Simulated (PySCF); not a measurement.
Here is a job for PySCF.
```python
from pyscf import gto, scf, dft, tdscf

mol = gto.Mole()
mol.atom = '''
    Ge    0.08923464   -0.09490865    0.25449270
    F    -0.99278201    1.21191274    0.34616306
    F     1.34100333    0.45414224   -0.75474655
    F    -0.72655631   -1.26366345   -0.67040889
    H     0.54950651   -0.58444704    1.56716496
'''
mol.basis = '6-31g'
mol.verbose = 4
mol.build()

mf = dft.RKS(mol)
mf.xc = 'pbe0'
mf.kernel()
td = mf.TDA()
td.nstates = 5
td.kernel()
td.analyze()
```

**Question.** Predict the number of basis functions from PBE0/6-31G, TDA in PySCF.

**Answer.** 56

**Question.** Give the nuclear repulsion energy at the level PBE0/6-31G, TDA.

**Answer.** 333.7494 Eh

**Question.** Estimate the HOMO-LUMO gap that PBE0/6-31G, TDA returns for this input.

**Answer.** 10.86 eV
